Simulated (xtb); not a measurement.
xtb input (GFN1-xTB):

```bash
xtb mol.xyz --gfn 1 --opt tight --chrg 0 --uhf 0
```
mol.xyz:
```
2

Au    -0.00000000    -0.00000000    -1.27682546
Au     0.00000000     0.00000000     1.27682546
```

Output:

```
           -------------------------------------------------
          |                Calculation Setup                |
           -------------------------------------------------

           -------------------------------------------------
          |                 G F N 1 - x T B                 |
           -------------------------------------------------

        Reference                      10.1021/acs.jctc.7b00118
      * Hamiltonian:
        H0-scaling (s, p, d)           1.850000    2.250000    2.000000
        zeta-weighting                 0.000000
      * Dispersion:
        s8                             2.400000
        a1                             0.630000
        a2                             5.000000
        s9                             0.000000
      * Repulsion:
        kExp                           1.500000
        rExp                           1.000000
      * Coulomb:
        alpha                          2.000000
        third order                    atomic
        anisotropic                    false
      * Halogen bond correction:
        rad-scale                      1.300000
        damping                        0.440000

          ...................................................
          :                      SETUP                      :
          :.................................................:
          :  # basis functions                  20          :
          :  # atomic orbitals                  18          :
          :  # shells                            6          :
          :  # electrons                        22          :
          :  # halogen bonds                     0          :
          :  max. iterations                   250          :
          :  Hamiltonian                  GFN1-xTB          :
          :  restarted?                      false          :
          :  GBSA solvation                  false          :
          :  PC potential                    false          :
          :  electronic temp.          300.0000000     K    :
          :  accuracy                    1.0000000          :
          :  -> integral cutoff          0.2500000E+02      :
          :  -> integral neglect         0.1000000E-07      :
          :  -> SCF convergence          0.1000000E-05 Eh   :
          :  -> wf. convergence          0.2000000E-04 e    :
          :  Broyden damping             0.4000000          :
          :  net charge                          0          :
          :  unpaired electrons                  0          :
          ...................................................

 iter      E             dE          RMSdq      gap      omega  full diag
   1     -7.8992354 -0.789924E+01  0.145E+01    1.64       0.0  T
   2     -7.9010174 -0.178196E-02  0.842E+00    1.68       1.0  T
   3     -7.9023442 -0.132685E-02  0.238E-01    1.73       1.0  T
   4     -7.9023459 -0.172589E-05  0.797E-03    1.73       8.9  T
   5     -7.9023459 -0.156629E-09  0.665E-03    1.73      10.6  T
   6     -7.9023459 -0.146215E-08  0.640E-07    1.73  100000.0  T
   7     -7.9023459  0.000000E+00  0.219E-11    1.73  100000.0  T
[...]
      -------------------------------------------------------------
                  HL-Gap            0.0661047 Eh            1.7988 eV
             Fermi-level           -0.3852993 Eh          -10.4845 eV

 SCC (total)                   0 d,  0 h,  0 min,  0.002 sec
 SCC setup                      ...        0 min,  0.000 sec (  3.423%)
 Dispersion                     ...        0 min,  0.000 sec (  1.145%)
 classical contributions        ...        0 min,  0.000 sec (  0.406%)
 integral evaluation            ...        0 min,  0.001 sec ( 39.396%)
 iterations                     ...        0 min,  0.000 sec ( 16.692%)
 molecular gradient             ...        0 min,  0.001 sec ( 34.453%)
 printout                       ...        0 min,  0.000 sec (  3.927%)

         :::::::::::::::::::::::::::::::::::::::::::::::::::::
         ::                     SUMMARY                     ::
         :::::::::::::::::::::::::::::::::::::::::::::::::::::
         :: total energy              -7.902125420093 Eh    ::
         :: gradient norm              0.000003393394 Eh/a0 ::
         :: HOMO-LUMO gap              1.798799549314 eV    ::
         ::.................................................::
         :: SCC energy                -7.904128365851 Eh    ::
         :: -> electrostatic           0.048935612270 Eh    ::
         :: repulsion energy           0.002455593101 Eh    ::
         :: dispersion energy         -0.000452647342 Eh    ::
         :: halogen bond corr.         0.000000000000 Eh    ::
         :: add. restraining           0.000000000000 Eh    ::
         :: total charge              -0.000000000000 e     ::
         :::::::::::::::::::::::::::::::::::::::::::::::::::::

           -------------------------------------------------
          |                Property Printout                |
           -------------------------------------------------

    * Orbital Energies and Occupations

         #    Occupation            Energy/Eh            Energy/eV
      -------------------------------------------------------------
         1        2.0000           -0.4886967             -13.2981
         2        2.0000           -0.4700559             -12.7909
         3        2.0000           -0.4700559             -12.7909
         4        2.0000           -0.4538848             -12.3508
         5        2.0000           -0.4538848             -12.3508
         6        2.0000           -0.4488408             -12.2136
         7        2.0000           -0.4488408             -12.2136
         8        2.0000           -0.4336364             -11.7998
         9        2.0000           -0.4336364             -11.7998
        10        2.0000           -0.4197457             -11.4219
        11        2.0000           -0.4183517             -11.3839 (HOMO)
        12                         -0.3522470              -9.5851 (LUMO)
        13                         -0.2845235              -7.7423
        14                         -0.2845235              -7.7423
        15                         -0.2223758              -6.0512
        16                         -0.1196779              -3.2566
        17                         -0.1196779              -3.2566
        18                          1.0241448              27.8684
      -------------------------------------------------------------
                  HL-Gap            0.0661047 Eh            1.7988 eV
             Fermi-level           -0.3852993 Eh          -10.4845 eV

  Mulliken/CM5 charges         n(s)   n(p)   n(d)
     1Au   -0.00000 -0.00000   0.981  0.169  9.850
     2Au    0.00000  0.00000   0.981  0.169  9.850

Wiberg/Mayer (AO) data.
largest (>0.10) Wiberg bond orders for each atom

 ---------------------------------------------------------------------------
     #   Z sym  total        # sym  WBO       # sym  WBO       # sym  WBO
 ---------------------------------------------------------------------------
     1  79 Au   1.259 --     2 Au   1.259
     2  79 Au   1.259 --     1 Au   1.259
 ---------------------------------------------------------------------------

Topologies differ in total number of bonds
Writing topology from bond orders to xtbtopo.mol

 dipole moment from electron density (au)
     X       Y       Z
   0.0000  -0.0000   0.0000  total (Debye):    0.000

           -------------------------------------------------
          |                Geometry Summary                 |
           -------------------------------------------------

      molecular mass/u    :      393.9331376
   center of mass at/Å    :        0.0000000       0.0000000       0.0000000
  moments of inertia/u·Å² :       -0.4305295E-48   0.6106999E+03   0.6106999E+03
rotational constants/cm⁻¹ :       -0.3915558E+50   0.2760379E-01   0.2760379E-01
Note: The following floating-point exceptions are signalling: IEEE_DENORMAL
normal termination of xtb

 * 1 selected distances

     #   Z          #   Z                                           value/Å
     0   0          0   0                                         0.0000000 (max)

 * 0 distinct bonds (by element types)

   Z      Z             #   av. dist./Å        max./Å        min./Å

optimized geometry written to: xtbopt.xyz

           -------------------------------------------------
          | TOTAL ENERGY               -7.902125420093 Eh   |
          | GRADIENT NORM               0.000003393394 Eh/α |
          | HOMO-LUMO GAP               1.798799549314 eV   |
           -------------------------------------------------

------------------------------------------------------------------------
------------------------------------------------------------------------
 total:
 SCF:
 ANC optimizer:
```
